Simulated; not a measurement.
**Relative stability**

The two ends of one reaction step of C3H10Cl2HfN2, closed shell (PBE0-D4/def2-TZVP).

A:

```
18
angstrom
Hf 0.3222 -1.1156 0.2092
N 1.5316 -0.0904 -1.5087
C 0.7380 0.5636 -2.5633
N -0.8316 -0.2724 1.5472
C -1.7172 -0.1592 2.6634
C -0.4182 0.8661 0.7637
H 2.1121 0.6009 -1.0426
Cl 2.3602 -1.9081 1.1828
Cl -0.9272 -2.4850 -1.3064
H 2.1712 -0.7646 -1.9224
H 0.0793 1.2937 -2.0957
H 1.3714 1.0614 -3.3011
H 0.1238 -0.1860 -3.0609
H -1.9019 -1.1395 3.1100
H -2.6843 0.2661 2.3630
H -1.2982 0.4956 3.4393
H -1.2301 1.3726 0.2223
H 0.1991 1.6009 1.2999
```

B:

```
18
angstrom
Hf 0.3070 -1.3445 -0.0361
N 1.3380 -0.4897 -1.5290
C 0.7910 0.1411 -2.7160
N -0.3950 0.1766 1.0635
C -1.1872 -0.2487 2.1976
C -0.2859 1.6076 0.9542
H 0.3175 1.8779 0.0863
Cl 1.7617 -2.6480 1.3054
Cl -1.5769 -2.5071 -0.8956
H 2.3507 -0.4921 -1.5385
H -0.3019 0.1034 -2.6920
H 1.0779 1.1962 -2.7899
H 1.1078 -0.3642 -3.6347
H -1.2495 -1.3445 2.2514
H -2.2180 0.1249 2.1352
H -0.7516 0.0920 3.1462
H -1.2735 2.0777 0.8461
H 0.1879 2.0418 1.8457
```

Basis: def2-TZVPP; cores frozen in the correlated methods. Core potentials replace the inner electrons of the atoms past krypton. B3LYP uses VWN-RPA correlation.

Problem. Which structure is lower at CCSD(T), and by how much? (An estimate is asked for; the value comes from the calculation.)

Solution. By the calculation: B, by 23.46 kcal/mol (electronic energy, against the other). By their contacts, A is C₃H₁₀Cl₂HfN₂ ([CH3][NH2][Hf]1([Cl])([Cl])[CH2][N]1[CH3]) and B is C₃H₁₀Cl₂HfN₂ ([CH3][NH][Hf]([Cl])([Cl])[N]([CH3])[CH3]).

All methods give the same order:

```json
{"method": "SPW92", "E(B) − E(A) (kcal/mol)": "-22.10"}
{"method": "PBE-D4", "E(B) − E(A) (kcal/mol)": "-23.79"}
{"method": "BLYP-D4", "E(B) − E(A) (kcal/mol)": "-26.74"}
{"method": "r2SCAN-D4", "E(B) − E(A) (kcal/mol)": "-24.74"}
{"method": "B97M-V", "E(B) − E(A) (kcal/mol)": "-25.04"}
{"method": "PBE0-D4", "E(B) − E(A) (kcal/mol)": "-23.51"}
{"method": "B3LYP-D4", "E(B) − E(A) (kcal/mol)": "-26.28"}
{"method": "r2SCAN0-D4", "E(B) − E(A) (kcal/mol)": "-24.22"}
{"method": "BHLYP-D4", "E(B) − E(A) (kcal/mol)": "-26.46"}
{"method": "CAM-B3LYP-D4", "E(B) − E(A) (kcal/mol)": "-26.08"}
{"method": "wB97X-V", "E(B) − E(A) (kcal/mol)": "-24.70"}
{"method": "wB97M-V", "E(B) − E(A) (kcal/mol)": "-23.85"}
{"method": "B2PLYP", "E(B) − E(A) (kcal/mol)": "-25.00"}
{"method": "PBE-QIDH", "E(B) − E(A) (kcal/mol)": "-22.75"}
{"method": "RPA on PBE", "E(B) − E(A) (kcal/mol)": "-23.62"}
{"method": "HF", "E(B) − E(A) (kcal/mol)": "-28.45"}
{"method": "MP2", "E(B) − E(A) (kcal/mol)": "-22.02"}
{"method": "CCSD", "E(B) − E(A) (kcal/mol)": "-24.13"}
{"method": "CCSD(T)", "E(B) − E(A) (kcal/mol)": "-23.46"}
```

The T1 diagnostic stays at or below 0.014.

Labels in which every atom is bracketed show which atoms are joined, not bond orders.

For scale, one of the runs: CCSD(T)/def2-TZVPP, 435 basis functions, launched by `dft run in.yaml --threads 4 --pin off --events-out ev --progress --plain --max-ram 66560MiB --backend cuda --devices 0, --max-vram 37GiB`. The run took 28 s on 4 CPU threads of an AMD EPYC 7R13 and a share of one NVIDIA H100 (shared host), with 1.1 GiB of host memory at its peak.
